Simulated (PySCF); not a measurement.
CH4BrGeN.
Geometry (PBE0-D3(BJ)/def2-SVP, Å), atoms numbered from 1 in this order:
```xyz
8
CH4BrGeN angstrom
C      1.3420   -0.0189    0.4208
N      0.3055   -0.7388    0.4272
Ge    -1.3221   -0.2082   -0.2520
Br    -1.2135    1.9405   -1.1398
H      1.3939    1.0062   -0.0010
H      2.2784   -0.4096    0.8598
H     -1.7075   -1.1660   -1.3843
H     -2.3373   -0.1779    0.8953
```

Jobs on this species (8 atoms, 84 electrons) with PySCF (density fitting). Hardware of each: one thread of an AMD EPYC 7R43, no GPU, on a shared host. Times come from a shared host and carry two figures at best. Peak memory is the resident size of the whole Python process, interpreter and libraries included.

Question: Rank these jobs by wall time, shortest first.
A. LDA/def2-SVPD; 10 singlets by full TDDFT, 4 Tamm–Dancoff triplets, polarisability, ΔSCF ions; 151 basis functions
B. HF/def2-SVPD; 10 singlets by TDHF, 4 Tamm–Dancoff triplets, polarisability, ΔSCF ions; 151 basis functions
C. PBE0/def2-SVP; 10 singlets by full TDDFT, 4 Tamm–Dancoff triplets, polarisability; 112 basis functions
D. PBE0/aug-cc-pVDZ; shieldings, charges and field gradients; 154 basis functions

Answer: C (7.9 s), D (16 s), B (27 s), A (68 s).

All jobs:

```json
{"level and settings": "PBE0/pcSseg-0", "work": "shieldings, charges and field gradients", "basis functions": "76", "SCF cycles": "11", "wall time": "6.0 s", "peak memory": "0.54 GiB"}
{"level and settings": "PBE0/6-31G*", "work": "10 singlets by full TDDFT, 4 Tamm–Dancoff triplets, polarisability", "basis functions": "100", "SCF cycles": "11", "wall time": "7.1 s", "peak memory": "0.54 GiB"}
{"level and settings": "PBE0/def2-SVP", "work": "10 singlets by full TDDFT, 4 Tamm–Dancoff triplets, polarisability", "basis functions": "112", "SCF cycles": "11", "wall time": "7.9 s", "peak memory": "0.52 GiB"}
{"level and settings": "PBE0/aug-cc-pVDZ", "work": "shieldings, charges and field gradients", "basis functions": "154", "SCF cycles": "11", "wall time": "16 s", "peak memory": "0.83 GiB"}
{"level and settings": "PBE0/cc-pVTZ", "work": "shieldings, charges and field gradients", "basis functions": "202", "SCF cycles": "12", "wall time": "23 s", "peak memory": "0.89 GiB"}
{"level and settings": "HF/def2-SVPD", "work": "10 singlets by TDHF, 4 Tamm–Dancoff triplets, polarisability, ΔSCF ions", "basis functions": "151", "SCF cycles": "11", "wall time": "27 s", "peak memory": "0.65 GiB"}
{"level and settings": "CAM-B3LYP/def2-SVPD", "work": "10 singlets by full TDDFT, 4 Tamm–Dancoff triplets, polarisability, ΔSCF ions", "basis functions": "151", "SCF cycles": "12", "wall time": "64 s", "peak memory": "0.76 GiB"}
{"level and settings": "wB97X-D/def2-SVPD", "work": "10 singlets by full TDDFT, 4 Tamm–Dancoff triplets, polarisability, ΔSCF ions", "basis functions": "151", "SCF cycles": "12", "wall time": "65 s", "peak memory": "0.74 GiB"}
{"level and settings": "LDA/def2-SVPD", "work": "10 singlets by full TDDFT, 4 Tamm–Dancoff triplets, polarisability, ΔSCF ions", "basis functions": "151", "SCF cycles": "13", "wall time": "68 s", "peak memory": "0.46 GiB"}
```

Q: What do all jobs in the table cost together?

A: About 4.7 min; the longest takes about 24 % of that, and about 11 times as long as the shortest.
